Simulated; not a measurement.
Results of a calculation; reference values are marked as such.
Task: Neutral radium, 88 electrons, occupied as [Rn] 7s2. Level of theory: scalar-relativistic Kohn-Sham, BLYP, spin-unpolarised, spherical densities, point nucleus (a radial shooting solver on a logarithmic mesh with Libxc functionals). Some entries of the table are withheld. Estimate them.

orbital,occ.,eigenvalue (eV),<r> (bohr),<r^2> (bohr^2)
1s,2,-104253.0,0.01455,0.0002957
2s,2,-19159.04,0.06116,0.004446
2p,6,-16135.11,0.05639,0.003896
3s,2,-4752.011,0.1578,0.02850
3p,6,-3902.996,0.1611,(1)
3d,10,-3117.770,0.1463,0.02502
4s,2,-1165.354,(2),0.1333
4p,6,-887.7170,0.3687,0.1544
4d,10,-591.8951,0.3843,0.1700
4f,14,-272.1372,0.3877,0.1772
5s,2,-242.1683,0.7312,0.5977
5p,6,-159.2680,0.8255,0.7653
5d,10,-68.8640,(3),1.131
6s,2,-34.7397,1.673,3.132
6p,6,-16.3263,2.100,4.984
7s,2,-3.1361,4.732,25.38
6d,0,-1.1496,4.355,23.29
7p,0,-0.8755,7.196,59.75

Result: 
(1) 3p <r^2> (bohr^2): 0.03012
(2) 4s <r> (bohr): 0.3438
(3) 5d <r> (bohr): 0.9961

The calculation behind this took 0.2 s (wall time) on one thread (processor not recorded).
